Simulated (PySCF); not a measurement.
# 15N chemical shifts

Level of theory: GFN2-xTB structure, σ from GIAO-PBE0/pcSseg-1, in PySCF (in vacuum, averaged over atoms made equivalent by symmetry, fast rotation or ring inversion, non-relativistic, one conformer).

Shieldings were converted by a linear fit to measured shifts: 15N (scatter 6.3 ppm rms vs CH3NO2, solution or neat liquid). Occasional misses reach two or three times the rms, and more in compound classes unlike the fitted ones.

Give the 15N shifts of `FC(F)(F)/P=P\n1cccc1`, `Cc1cnncn1`, `CC(C)Cn1cpcn1`, `CN=P1(NC)C=CC=C1`, `Fc1cccc2c(Cl)nnn12`, `N#Cc1cc(F)cnn1`, `C=Cn1nccn1`.

## Answers


| compound | environment | δ (ppm) |
| --- | --- | --- |
| FC(F)(F)/P=P\n1cccc1 | pyrrole-type ring nitrogen | -193.1 |
| [CH3:1][c:2]1[cH:3][n:4][n:5][cH:6][n:7]1 | N4: pyridine-type ring nitrogen | 54.7 |
| [CH3:1][c:2]1[cH:3][n:4][n:5][cH:6][n:7]1 | N5: pyridine-type ring nitrogen | -2.6 |
| [CH3:1][c:2]1[cH:3][n:4][n:5][cH:6][n:7]1 | N7: pyridine-type ring nitrogen | -90.3 |
| [CH3:1][CH:2]([CH3:3])[CH2:4][n:5]1[cH:6][p:7][cH:8][n:9]1 | N9: pyridine-type nitrogen of an azole | -50.1 |
| [CH3:1][CH:2]([CH3:3])[CH2:4][n:5]1[cH:6][p:7][cH:8][n:9]1 | N5: pyrrole-type ring nitrogen | -157.7 |
| [CH3:1][N:2]=[P:3]1([NH:4][CH3:5])[CH:6]=[CH:7][CH:8]=[CH:9]1 | N4: nitrogen bonded to C, P, H | -367.4 |
| [CH3:1][N:2]=[P:3]1([NH:4][CH3:5])[CH:6]=[CH:7][CH:8]=[CH:9]1 | N2: nitrogen bonded to C, P | -382.8 |
| [F:1][c:2]1[cH:3][cH:4][cH:5][c:6]2[c:7]([Cl:8])[n:9][n:10][n:11]12 | N9: pyridine-type nitrogen of an azole | -36.0 |
| [F:1][c:2]1[cH:3][cH:4][cH:5][c:6]2[c:7]([Cl:8])[n:9][n:10][n:11]12 | N10: pyridine-type nitrogen of an azole | -66.0 |
| [F:1][c:2]1[cH:3][cH:4][cH:5][c:6]2[c:7]([Cl:8])[n:9][n:10][n:11]12 | N11: pyrrole-type ring nitrogen | -143.7 |
| [N:1]#[C:2][c:3]1[cH:4][c:5]([F:6])[cH:7][n:8][n:9]1 | N8: pyridine-type ring nitrogen | 48.7 |
| [N:1]#[C:2][c:3]1[cH:4][c:5]([F:6])[cH:7][n:8][n:9]1 | N9: pyridine-type ring nitrogen | 39.0 |
| [N:1]#[C:2][c:3]1[cH:4][c:5]([F:6])[cH:7][n:8][n:9]1 | N1: nitrile nitrogen | -93.3 |
| [CH2:1]=[CH:2][n:3]1[n:4][cH:5][cH:6][n:7]1 | N4/7: pyridine-type nitrogen of an azole (×2) | -64.4 |
| [CH2:1]=[CH:2][n:3]1[n:4][cH:5][cH:6][n:7]1 | N3: pyrrole-type ring nitrogen | -127.7 |

Time and hardware: 7 timed runs behind this (PBE0/pcSseg-1 NMR shielding; inputs of 11 to 20 atoms) took 16 s to 2 min of wall time each (median 39 s), on one thread of various AMD EPYC and Arm Neoverse processors (where recorded). Some hosts were shared with other jobs.
